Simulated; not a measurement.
Values are calculated unless marked as measured or tabulated.
B4+, configuration 1s1.

Code: a radial shooting solver on a logarithmic mesh with Libxc functionals. Model: non-relativistic Kohn-Sham, PBEsol, spin-polarised, spherical densities, point nucleus; open shells are filled with parallel spins first.

Energy parts (eV):
| part | energy |
|---|---|
| total | -337.706 |
| kinetic | 337.471 |
| electron-nucleus | -677.593 |
| Hartree | 42.250 |
| exchange-correlation | -39.835 |

Orbitals (lengths in bohr, moments of r in powers of bohr; <r^-3> diverges for s and p1/2):
1s up: occ. 1; eigenvalue (eV) -307.0509; <r> 0.3024

The highest occupied level is 1s up at -307.05 eV. Spin moment in Bohr magnetons: 1. The density falls to 0.001 e/bohr^3 at r = 1.07 bohr. For comparison, the ionisation energy in NIST's Atomic Spectra Database is 340.23 eV (theoretical). In exact Kohn-Sham theory the highest level is minus the ionisation energy, but local and semilocal functionals leave it too shallow, through self-interaction and a potential that decays too fast; potentials with the right tail come closer. The spin density at the nucleus is 39.74 e/bohr^3 (1s 39.74), a Fermi contact field of 2.08e+03 T. Virial ratio -V/T = 2.00070. The electron density at the nucleus is 39.74 e/bohr^3. Summed over all electrons, <r^2> = 0.1223 bohr^2, which gives a Langevin (diamagnetic) susceptibility term of -0.0969 x 10^-6 cm^3/mol.

Run time: the calculation behind this needed 0.05 s of wall time on one thread (processor not recorded).
